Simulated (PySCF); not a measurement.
C₆H₁₁NSi₂.
Structure used (PBE0-D3(BJ)/def2-SVP), in Å, numbered top down from 1:
```
atom  x, y, z in Å
N1    -2.4106    1.2450    0.1554
Si2   -2.8191   -0.4418    0.0338
Si3   -0.9947   -1.3945   -1.0937
C4     0.5344   -0.5346   -0.4059
C5     0.8855    0.7487   -0.8569
C6     1.9680    1.4297   -0.3020
C7     2.7181    0.8409    0.7156
C8     2.3805   -0.4311    1.1758
C9     1.2972   -1.1110    0.6213
H10   -3.1053    1.8995    0.5000
H11   -1.4918    1.4792    0.5198
H12   -3.0350   -1.1716    1.3340
H13   -4.1014   -0.5523   -0.7295
H14   -0.8885   -2.8701   -0.8672
H15   -1.1015   -1.1323   -2.5635
H16    0.3038    1.2250   -1.6518
H17    2.2299    2.4253   -0.6690
H18    3.5683    1.3736    1.1489
H19    2.9665   -0.8983    1.9713
H20    1.0461   -2.1090    0.9925
```

All values: PBE0/pcSseg-1 (PySCF, non-relativistic), on one gas-phase PBE0-D3(BJ)/def2-SVP geometry that isn't relaxed in the solvent. The solvent is an IEF-PCM continuum (Bondi radii, 1.10 Å for H, scaled by 1.2). Only the electrostatic response of the medium enters.

Gas phase at PBE0/pcSseg-1: HOMO -7.00 eV, LUMO -0.78 eV, dipole 1.80 D.

**Question.** What does the continuum do to the energy, the frontier levels and the dipole at PBE0/pcSseg-1 in acetone and dimethylsulfoxide?

**Answer.** 
```tsv
solvent	ε	E(solvent) − E(gas) (kcal/mol)	polarisation term (kcal/mol)	distortion of the solute (kcal/mol)	HOMO (eV)	LUMO (eV)	dipole (D)
acetone	20.49	-4.49	-4.90	0.41	-7.00	-0.75	2.25
dimethylsulfoxide	46.83	-4.72	-5.17	0.45	-7.00	-0.75	2.27
```

The first energy column is the sum of the next two and covers electrostatics alone. From acetone to dimethylsulfoxide the lowering changes by a factor 1.05, Onsager's factor (ε − 1)/(2ε + 1) by 1.04 and ε itself by 2.3.

**Question.** Which radius a makes the point-dipole formula ΔE = −[(ε − 1)/(2ε + 1)]·μ²/a³ give the value in dimethylsulfoxide, with the gas-phase dipole?

**Answer.** μ = 0.706 au and |ΔE| = 0.00752 Eh give a = 1.68 Å; the farthest nucleus lies 4.20 Å from the centroid of the nuclei, so such a sphere wouldn't even hold the nuclei. The formula assumes a rigid point dipole at the centre of a sphere.

**Question.** Give the dipole vector in the frame of the coordinates (D, pointing from negative to positive charge), gas and dimethylsulfoxide.

**Answer.** Gas (0.62, 1.19, 1.19), solvent (0.74, 1.48, 1.55). Its length changes by +27 % and its direction by 2°.

**Question.** Which Hirshfeld charges (PBE0/pcSseg-1) respond most in acetone (means over atoms taken as equivalent)?

**Answer.** 
```
  atoms                  environment  gas (e)  solvent (e)  change
H10/H11                 N–H hydrogen   +0.110       +0.117  +0.007
    H18            aromatic hydrogen   +0.051       +0.058  +0.007
H17/H19            aromatic hydrogen   +0.051       +0.058  +0.007
     C4  substituted aromatic carbon   -0.092       -0.097  -0.005
     N1       silicon-bound nitrogen   -0.317       -0.322  -0.005
  C5/C9           aromatic CH carbon   -0.045       -0.049  -0.004
```

**Question.** Which Mayer bond orders change most in acetone?

**Answer.** 
```tsv
bond	length (Å)	gas	solvent	change
N1–Si2	1.740	1.031	1.045	+0.014
N1–H10	1.015	0.944	0.936	-0.008
C4–C5	1.405	1.400	1.393	-0.007
C7–C8	1.394	1.425	1.420	-0.005
C9–C4	1.403	1.403	1.398	-0.005
N1–H11	1.016	0.932	0.927	-0.005
Si2–Si3	2.347	0.897	0.900	+0.003
Si3–C4	1.884	0.868	0.871	+0.003
```

**Question.** How do the nuclear quadrupole coupling constants eQVzz/h respond in acetone?

**Answer.** 
| nucleus | Q (barn) | gas (MHz) | solvent (MHz) | η gas | η solvent |
| --- | --- | --- | --- | --- | --- |
| 14N at N1 | 0.02044 | -4.53 | -4.34 | 0.26 | 0.24 |

Time: 46 s wall; peak memory 1.2 GiB. Hardware: one thread, Arm Neoverse V1 (aarch64), no GPU, shared host with 32 logical CPUs at a one-minute load of 21. This is the whole shielding run at PBE0/pcSseg-1 in dimethylsulfoxide, SCF included.
